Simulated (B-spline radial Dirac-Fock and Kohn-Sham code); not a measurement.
These are calculated numbers from a radial atomic solver; the model is Dirac-Fock energy differences between relaxed states, corrected for Breit and QED terms. Free neutral atoms up to Cf, the lines Kα1, Kβ1, Lα1, Lβ1, Lβ2, Lγ1, Lℓ and Mα1 where both subshells are closed (so no Lα of most 3d metals and no Mα of most lanthanides); Na, Y were not searched.

**Question.** As Kα1 is computed at 10542.4 eV. Which of the searched lines of other elements lie within 103 eV and could overlap it in an energy-dispersive spectrum?

**Answer.** Pb Lα1 at 10550.1 eV (+8); Hf Lγ1 at 10512.8 eV (-30); Os Lβ2 at 10591.9 eV (+50); Ra Lℓ at 10615.0 eV (+73).
